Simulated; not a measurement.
Values are calculated unless marked as measured or tabulated.
The nobelium ion No2+, 100 electrons, occupied as [Rn] 5f14.

Level of theory: scalar-relativistic Kohn-Sham, PBE, spin-unpolarised, spherical densities, point nucleus; hard spherical wall at 2.5 bohr (a radial shooting solver on a logarithmic mesh with Libxc functionals).

Energy parts (hartree):
total: -36589.4464
kinetic: 45559.6162
electron-nucleus: -94998.5167
Hartree: 13422.7182
exchange-correlation: -573.2641

Orbitals (lengths in bohr, moments of r in powers of bohr):
orbital	occ.	eigenvalue (hartree)	<r^2>
1s	2	-5529.682	0.0001914
2s	2	-1077.128	0.002822
2p	6	-854.3667	0.002707
3s	2	-280.2965	0.01817
3p	6	-219.9710	0.02052
3d	10	-176.4782	0.01727
4s	2	-75.29560	0.08213
4p	6	-55.72151	0.09942
4d	10	-39.14512	0.1074
4f	14	-22.59530	0.1006
5s	2	-17.29586	0.3323
5p	6	-11.00767	0.4352
5d	10	-5.30524	0.5903
6s	2	-2.39985	1.555
6p	6	-0.89857	2.053
5f	14	-0.17461	1.137
6d	0	0.66793	2.503
7s	0	1.73896	2.758
7p	0	3.18271	2.693

The highest occupied level is 5f at -4.751 eV. The density falls to 0.001 e/bohr^3 at r = 2.42 bohr. Summed over all electrons, <r^2> = 44.13 bohr^2, which gives a Langevin (diamagnetic) susceptibility term of -35 x 10^-6 cm^3/mol.

The calculation behind this needed 0.18 s (wall time) on one thread (processor not recorded).
